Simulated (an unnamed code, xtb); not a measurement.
System: PH, charge 0, multiplicity 3. SMILES: [PH]

Atoms: P1, H2. Bonds: P1-H2.

Optimised bond lengths (Å) and angles (degrees) at several levels: GFN1-xTB with xtb; GFN2-xTB with xtb; PBE0/def2-TZVP with the unnamed code; wB97X-V/def2-TZVP with the unnamed code; MP2/def2-TZVP with the unnamed code.

```tsv
coordinate	GFN1-xTB	GFN2-xTB	PBE0/def2-TZVP	wB97X-V/def2-TZVP	MP2/def2-TZVP
P1-H2	1.418	1.399	1.428	1.425	1.420
```
